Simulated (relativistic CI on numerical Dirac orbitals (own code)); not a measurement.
# Electric-dipole transitions in Es⁷⁹⁺

These numbers are calculated, not measured: Dirac-Coulomb-Breit CI, separate exchange-only KLI orbitals for each configuration, QED by a radiative potential, unscaled Slater integrals (own radial code, finite nucleus).

Configuration list (outside the closed core [Ne]): 3s²3p⁶3d², 3s²3p⁵3d³, 3s3p⁶3d³, 3s²3p⁶3d4s, 3s²3p⁶3d4p, 3s²3p⁶3d4d, 3s²3p⁵3d²4s, 3s²3p⁶3d4f, 3s²3p⁵3d²4p, 3s²3p⁶4s², 3s²3p⁵3d²4d, 3s²3p⁶4s4p, 3s3p⁶3d²4s, 3s²3p⁶3d5s, 3s²3p⁶3d5p, 3s3p⁶3d²4p, 3s²3p⁶4p4d, 3s²3p⁶3d5d, 3s²3p⁶3d5f, 3s²3p⁶3d5g, 3s3p⁶3d4s4p, 3p⁶3d⁴, 3p⁵3d⁵, 3p⁵3d⁴4s, 3p⁶3d³4s, 3p⁵3d³4s², 3s²3p⁶4s4d, 3s²3p⁵4s²4d, 3s²3p⁶4p², 3s²3p⁵4s4p², 3s3p⁶3d4s², 3s3p⁶4s²4p, 3s3p⁶4s²4d. Double excitations out of closed p, d and f shells are left out; levels of such configurations are missing from the list, as are those of other unlisted configurations, and high levels can miss mixing partners. These lack a partner that the ground configuration has and come out too high: 3s²3p⁵3d²4p, 3s²3p⁵3d²4d.

| λ vac (Å) | Lower | Upper | A (s⁻¹) | gf | Branching (%) |
| --- | --- | --- | --- | --- | --- |
| 2.3795 | 3s²3p⁶3d² ³F2 [1] | 3s²3p⁶3d4f ³G°3 [335] | 1.11e+15 | 6.62e+00 | 96.2 |
| 2.3854 | 3s²3p⁶3d² ³F2 [1] | 3s²3p⁶3d4f ³F°2 [330] | 4.85e+14 | 2.07e+00 | 90.6 |
| 2.3920 | 3s²3p⁶3d² ³P0 [2] | 3s²3p⁶3d4f ³D°1 [338] | 6.91e+14 | 1.78e+00 | 85.5 |
| 2.4991 | 3s²3p⁶3d² ³F3 [3] | 3s²3p⁶3d4f ³F°3 [345] | 1.56e+14 | 1.02e+00 | 22.1 |
| 2.5019 | 3s²3p⁶3d² ³F3 [3] | 3s²3p⁶3d4f ³G°4 [343] | 6.00e+14 | 5.07e+00 | 87.5 |
| 2.5069 | 3s²3p⁶3d² ³P2 [4] | 3s²3p⁶3d4f ³F°3 [345] | 5.42e+14 | 3.58e+00 | 76.8 |
| 2.5076 | 3s²3p⁶3d² ¹G4 [5] | 3s²3p⁶3d4f ³H°5 [346] | 6.02e+14 | 6.24e+00 | 100.0 |
| 2.5076 | 3s²3p⁶3d² ³P1 [6] | 3s²3p⁶3d4f ³P°2 [347] | 5.61e+14 | 2.64e+00 | 78.4 |
| 2.7850 | 3s²3p⁶3d² ¹G4 [5] | 3s²3p⁵3d²4s ¹G°4 [213] | 1.10e+14 | 1.16e+00 | 98.6 |
| 2.7936 | 3s²3p⁶3d² ³F2 [1] | 3s²3p⁵3d²4s ³G°3 [171] | 1.40e+14 | 1.15e+00 | 99.7 |
| 2.7941 | 3s²3p⁶3d² ³F3 [3] | 3s²3p⁵3d²4s ³F°3 [192] | 8.31e+13 | 6.81e-01 | 78.2 |
| 2.7951 | 3s²3p⁶3d² ³F2 [1] | 3s²3p⁵3d²4s ³F°2 [170] | 1.22e+14 | 7.17e-01 | 99.7 |
| 2.7965 | 3s²3p⁶3d² ³F3 [3] | 3s²3p⁵3d²4s ³G°4 [191] | 1.11e+14 | 1.18e+00 | 98.3 |
| 2.8001 | 3s²3p⁶3d² ³F4 [11] | 3s²3p⁵3d²4s ³G°5 [260] | 9.08e+13 | 1.17e+00 | 99.6 |
| 2.8011 | 3s²3p⁶3d² ¹G4 [5] | 3s²3p⁵3d²4s ¹H°5 [199] | 1.04e+14 | 1.35e+00 | 99.7 |
| 6.3808 | 3s²3p⁶3d² ³F2 [1] | 3s²3p⁵3d³ ³D°1 [83] | 5.89e+13 | 1.08e+00 | 72.6 |
| 6.4032 | 3s²3p⁶3d² ³F3 [3] | 3s²3p⁵3d³ ¹G°4 [92] | 1.35e+13 | 7.47e-01 | 20.5 |
| 6.4231 | 3s²3p⁶3d² ³F3 [3] | 3s²3p⁵3d³ ³F°3 [91] | 2.33e+13 | 1.01e+00 | 47.2 |
| 6.4304 | 3s²3p⁶3d² ³P2 [4] | 3s²3p⁵3d³ ³S°1 [93] | 5.06e+13 | 9.40e-01 | 72.6 |
| 6.4310 | 3s²3p⁶3d² ¹G4 [5] | 3s²3p⁵3d³ ¹F°3 [96] | 4.55e+13 | 1.97e+00 | 90.8 |
| 6.4524 | 3s²3p⁶3d² ³P1 [6] | 3s²3p⁵3d³ ³D°2 [94] | 3.61e+13 | 1.13e+00 | 70.1 |
| 6.4550 | 3s²3p⁶3d² ³F3 [3] | 3s²3p⁵3d³ ³D°2 [90] | 4.45e+13 | 1.39e+00 | 92.4 |
| 6.4695 | 3s²3p⁶3d² ¹G4 [5] | 3s²3p⁵3d³ ¹G°4 [92] | 5.24e+13 | 2.96e+00 | 79.5 |
| 6.4746 | 3s²3p⁶3d² ³P2 [4] | 3s²3p⁵3d³ ³F°3 [91] | 2.59e+13 | 1.14e+00 | 52.4 |
| 6.4767 | 3s²3p⁶3d² ³F4 [11] | 3s²3p⁵3d³ ³D°3 [111] | 2.99e+13 | 1.32e+00 | 69.0 |
| 6.4955 | 3s²3p⁶3d² ³F4 [11] | 3s²3p⁵3d³ ³G°5 [110] | 3.93e+13 | 2.73e+00 | 99.8 |
| 6.4960 | 3s²3p⁶3d² ³F4 [11] | 3s²3p⁵3d³ ³F°4 [109] | 3.98e+13 | 2.26e+00 | 99.9 |
| 6.5674 | 3s²3p⁶3d² ³F2 [1] | 3s²3p⁵3d³ ³F°2 [82] | 3.28e+13 | 1.06e+00 | 99.9 |
| 6.7543 | 3s²3p⁵3d³ ³I°7 [40] | 3s3p⁶3d³ ³H6 [138] | 4.17e+13 | 3.71e+00 | 58.6 |
| 6.7544 | 3s²3p⁵3d³ ³H°6 [17] | 3s3p⁶3d³ ³G5 [119] | 4.26e+13 | 3.21e+00 | 59.5 |
| 6.7802 | 3s²3p⁵3d³ ³G°5 [20] | 3s3p⁶3d³ ³G4 [118] | 3.33e+13 | 2.07e+00 | 47.0 |
| 6.7807 | 3s²3p⁵3d³ ³F°3 [9] | 3s3p⁶3d³ ³D2 [97] | 4.97e+13 | 1.71e+00 | 69.2 |
| 6.7834 | 3s²3p⁵3d³ ⁵G°6 [38] | 3s3p⁶3d³ ⁵F5 [135] | 3.96e+13 | 3.00e+00 | 55.9 |
| 6.7916 | 3s²3p⁵3d³ ⁵G°4 [15] | 3s3p⁶3d³ ⁵F3 [113] | 3.80e+13 | 1.84e+00 | 53.5 |
| 16.031 | 3s²3p⁶3d² ³F3 [3] | 3s²3p⁵3d³ ³F°3 [62] | 2.97e+12 | 8.01e-01 | 63.4 |
| 16.086 | 3s²3p⁶3d² ¹G4 [5] | 3s²3p⁵3d³ ¹F°3 [67] | 4.97e+12 | 1.35e+00 | 97.0 |
| 16.092 | 3s²3p⁶3d² ³F4 [11] | 3s²3p⁵3d³ ³D°3 [79] | 5.22e+12 | 1.42e+00 | 91.9 |
| 16.138 | 3s²3p⁶3d² ³P2 [4] | 3s²3p⁵3d³ ³D°2 [66] | 3.61e+12 | 7.04e-01 | 78.7 |
| 16.180 | 3s²3p⁶3d² ³F3 [3] | 3s²3p⁵3d³ ³D°2 [60] | 3.95e+12 | 7.75e-01 | 89.9 |
| 16.259 | 3s²3p⁶3d² ³F2 [1] | 3s²3p⁵3d³ ³F°2 [33] | 4.21e+12 | 8.35e-01 | 99.4 |
| 16.317 | 3s²3p⁶3d² ¹G4 [5] | 3s²3p⁵3d³ ¹G°4 [65] | 5.05e+12 | 1.82e+00 | 90.3 |
| 16.332 | 3s²3p⁶3d² ³F2 [1] | 3s²3p⁵3d³ ³D°1 [32] | 4.26e+12 | 5.11e-01 | 95.8 |
| 16.337 | 3s²3p⁶3d² ³F2 [1] | 3s²3p⁵3d³ ³G°3 [31] | 4.04e+12 | 1.13e+00 | 99.1 |
| 16.515 | 3s²3p⁶3d² ³F4 [11] | 3s²3p⁵3d³ ³F°4 [77] | 4.40e+12 | 1.62e+00 | 99.3 |
| 16.868 | 3s²3p⁶3d² ¹G4 [5] | 3s²3p⁵3d³ ¹H°5 [58] | 1.71e+12 | 8.03e-01 | 99.3 |

Terms are leading LS components. Brackets give the number of a level in order of energy, since labels repeat. The list gives strong lines, with weight on those to low levels, without lines whose two gauges differ by over a factor of 2.5, among the lowest 400 of 2033 levels, so that lines to higher ones, which can be the strongest, are missing. Levels whose partners in the same complex of configurations lie outside the list can be far off, and so can their lines. Rates are taken at the computed energies, electric ones in the length gauge.

At this charge energies of transitions that change n are usually good to better than 1 %, and those within a shell (Δn = 0) to a few per cent.

From the table, what is the radiative lifetime of 3s²3p⁶3d4f ³F°3?

The listed rates from this level add up to about 6.98e+14 s⁻¹, 99 % of its decay; with all channels τ = 1.42e-15 s.

LS names give the leading component of a level, which can be under half, so a name can repeat, a term be missing and a line seem to break the LS rules.

Run time: the calculation behind this took 4.9 s on one thread of Intel Xeon Platinum 8259CL (Skylake/Cascade Lake). The host was shared with other jobs.
